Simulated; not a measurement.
Gas-phase electronic energies from the program, PBE0-D4/def2-TZVP geometries. CCSD(T)/CBS adds triple-zeta CCSD(T) − MP2 to the extrapolated MP2 energy (def2 sets, frozen cores). This one scheme is used for every species. Each species was taken in one conformer, which may not be the lowest.

Consider the substitution at a C–C bond: `C[C@H](F)[C@H](F)C(F)F` + `BO` → `BOC(C)F` + `FCC(F)F`.

| species | CCSD(T)/CBS(def2) energy (Eh) |
| --- | --- |
| `C[C@H](F)[C@H](F)C(F)F` | -554.98194 |
| `BO` | -101.80414 |
| `BOC(C)F` | -279.50675 |
| `FCC(F)F` | -377.27138 |

Question: Work out ΔE.

Answer: ΔE = (-279.50675) + (-377.27138) − (-554.98194) − (-101.80414) = 0.00795 Eh = +5.0 kcal/mol.

Largest T1 diagnostic among the species: 0.014.

The D4 term adds +1.3 kcal/mol with B3LYP and +0.8 kcal/mol with PBE0; it sums over pairs of atoms, weighted by their polarisabilities, and B3LYP, whose exchange is more repulsive, gets the larger term. In def2-TZVPP, CCSD(T) changes the Hartree–Fock value by +4.2 kcal/mol (the triples alone add +0.4 kcal/mol) and MP2 changes it by +4.7 kcal/mol.

B3LYP here is the variant with VWN-RPA as its local correlation; programs differ in this.

Wall-clock times of runs on species here: PBE0-D4/def2-TZVP vibrational analysis (3 runs), 13 s to 3.4 min each. They ran on 2 threads of AMD EPYC 7R13 (where recorded), plus one NVIDIA H100 GPU for one of the runs. Some shared hosts and GPUs; development build.
